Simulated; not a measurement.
Someone proposes this structure and relaxes it. C2H5Cl2Si (intended: SMILES [CH2][Si](C)(Cl)Cl), torsions set: C1-Si2-C3-H8 = 90 deg, H6-C1-Si2-C3 = 180 deg.

```xyz
10

C     -0.9275    -1.0721    -1.0621
Si     0.3790     0.1066    -0.4999
C      0.1974     0.6352     1.3246
Cl     0.3239     1.7634    -1.6726
Cl     2.2060    -0.7821    -0.7042
H     -0.9540    -1.4577    -2.0673
H     -1.7072    -1.4302    -0.4155
H      0.7413    -0.0355     1.9846
H     -0.8443     0.6345     1.6320
H      0.5856     1.6381     1.4803
```
Charge 0, spin multiplicity 2.

Level of theory: PBE0/def2-TZVP, unrestricted.

After 12 energy evaluations the energy has fallen by 1.97 kcal/mol and the intended bonds are there. The end point (Cs): minimum. The set torsions now read 60, -180°.

Final geometry:
```xyz
10

C     -0.8653    -1.1194    -1.0065
Si     0.3518     0.1345    -0.4735
C      0.1807     0.6290     1.3003
Cl     0.1516     1.8010    -1.6662
Cl     2.2470    -0.6039    -0.7938
H     -0.8856    -1.5111    -2.0181
H     -1.6168    -1.5217    -0.3344
H      0.3170    -0.2388     1.9500
H     -0.8103     1.0524     1.4811
H      0.9302     1.3782     1.5610
```

At the end point <S²> = 0.75. Bonds are judged by distance (1.2 times the sum of covalent radii, 1.32 for bridging hydrogen, 1.5 where pieces are held stiffly; atoms across a flat four-ring of two O, N, S or halogen bridges, and doubly bridged s-block atoms, are not joined).
